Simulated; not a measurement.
Gas-phase electronic energies from the program, PBE0-D4/def2-TZVP geometries. CCSD(T)/CBS adds triple-zeta CCSD(T) − MP2 to the extrapolated MP2 energy (def2 sets, frozen cores). DFT in def2-TZVPP. One conformer a species, not always the lowest. Close contacts that the SMILES don't draw, and that count in the energies: F···B 1.84 Å in `B[SiH2][SiH2]CF`.

`B[SiH2][SiH2]CF` + `CCO` → `BOCC` + `FC[SiH2][SiH3]`  (cleavage of the B–Si bond)

CCSD(T)/CBS gives -37.1 kcal/mol.

**Question.** Another level gave -38.8 kcal/mol. Which?
A. r2SCAN/def2-TZVPP
B. CCSD/def2-TZVPP
C. ωB97M-V/def2-TZVPP
D. PBE-D4/def2-TZVPP

**Answer.** B. CCSD/def2-TZVPP -38.8, r2SCAN -35.7, ωB97M-V -36.8, PBE-D4 -33.6 kcal/mol.

Largest T1 diagnostic among the species: 0.014.

In def2-TZVPP, CCSD(T) changes the Hartree–Fock value by +9.7 kcal/mol (the triples alone add +1.3 kcal/mol) and MP2 changes it by +9.0 kcal/mol. The D4 term adds +1.7 kcal/mol with B3LYP and +0.9 kcal/mol with PBE0; it sums over pairs of atoms, weighted by their polarisabilities, and B3LYP, whose exchange is more repulsive, gets the larger term. From PBE to PBE0 (25 % exact exchange), in def2-TZVPP and without D4, ΔE moves by −1.1 kcal/mol.

B3LYP here is the variant with VWN-RPA as its local correlation; programs differ in this.

CCSD(T)/CBS has its own doubt, a few kJ/mol and more with outer-core shells, so smaller differences from it don't rank the levels.

Wall-clock times of runs on species here (9 to 13 atoms): PBE-D4/def2-TZVPP single point (4 runs), 1.7 to 2.8 s each; B97M-V/def2-TZVPP single point (2 runs), 5.5 to 6.5 s each; PBE0-D4/def2-TZVP relaxation (4 runs), 14 to 41 s each; PBE0-D4/def2-TZVP vibrational analysis (2 runs), 63 to 76 s each. They ran on 2 to 4 threads of Arm Neoverse V1 or Arm Neoverse V2 (where recorded). Some hosts were shared, and the program was a development build.
